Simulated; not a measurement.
The lowest singlet and triplet of C5H5 (SMILES C1=C[CH+]C=C1); geometries from B3LYP-D3(BJ)/def2-TZVP, each state relaxed from the structure named, with no frequency check.
Singlet (charge 1, multiplicity 1):
```xyz
10

C     -0.5730    -1.0565     0.1945
C     -1.2402     0.0710    -0.0983
C     -0.2411     1.1026    -0.2589
C      1.0954     0.5913    -0.0572
C      0.9603    -0.7149     0.2215
H     -0.9731    -2.0423     0.3850
H     -2.3034     0.2123    -0.2003
H     -0.4671     2.1367    -0.5018
H      2.0009     1.1712    -0.1246
H      1.7343    -1.4392     0.4326
```
Triplet (charge 1, multiplicity 3):
```json
[
 {"atom": "C", "x (Å)": "-0.4895", "y (Å)": "-1.0852", "z (Å)": "0.2064"},
 {"atom": "C", "x (Å)": "-1.1992", "y (Å)": "0.1056", "z (Å)": "-0.1032"},
 {"atom": "C", "x (Å)": "-0.2516", "y (Å)": "1.1505", "z (Å)": "-0.2702"},
 {"atom": "C", "x (Å)": "1.0437", "y (Å)": "0.6054", "z (Å)": "-0.0638"},
 {"atom": "C", "x (Å)": "0.8967", "y (Å)": "-0.7763", "z (Å)": "0.2308"},
 {"atom": "H", "x (Å)": "-0.9271", "y (Å)": "-2.0552", "z (Å)": "0.3909"},
 {"atom": "H", "x (Å)": "-2.2711", "y (Å)": "0.2000", "z (Å)": "-0.1955"},
 {"atom": "H", "x (Å)": "-0.4765", "y (Å)": "2.1788", "z (Å)": "-0.5117"},
 {"atom": "H", "x (Å)": "1.9766", "y (Å)": "1.1466", "z (Å)": "-0.1208"},
 {"atom": "H", "x (Å)": "1.6981", "y (Å)": "-1.4702", "z (Å)": "0.4370"}
]
```

A positive gap puts the triplet lower; no zero-point energy. R- takes a restricted singlet. U- takes an unrestricted singlet (broken symmetry where lower, unprojected). The triplet is unrestricted in single-reference levels. Active spaces average the two states.

Cores are frozen in the correlated methods.

Run with an electronic-structure code.

```tsv
level	gap E(singlet) − E(triplet), adiabatic (kJ/mol)
R-HF/cc-pVDZ	81.4
R-PBE0/def2-TZVPP	54.9
R-MP2/cc-pVDZ	48.7
U-CCSD/cc-pVTZ (spin-contaminated)	34.3
R-CCSD(T)/cc-pVDZ	31.8
SA-CASSCF(4,5)/cc-pVDZ	33.6
SC-NEVPT2 on SA-CASSCF(4,5)/cc-pVDZ	33.7
FIC-MRCISD+Q on SA-CASSCF(4,5)/cc-pVDZ	29.6
FIC-MRCISD+Q on SA-CASSCF(4,5)/cc-pVTZ	…
```

Some entries are withheld; supply them.


- FIC-MRCISD+Q on SA-CASSCF(4,5)/cc-pVTZ, gap E(singlet) − E(triplet), adiabatic (kJ/mol): 25.9

Doubts at one or more of the structures used: a restricted determinant that unrestricted orbitals would lower (R-HF/cc-pVDZ, R-PBE0/def2-TZVPP, R-MP2/cc-pVDZ, R-CCSD(T)/cc-pVDZ); T1 above 0.05 (U-CCSD/cc-pVTZ (spin-contaminated)).
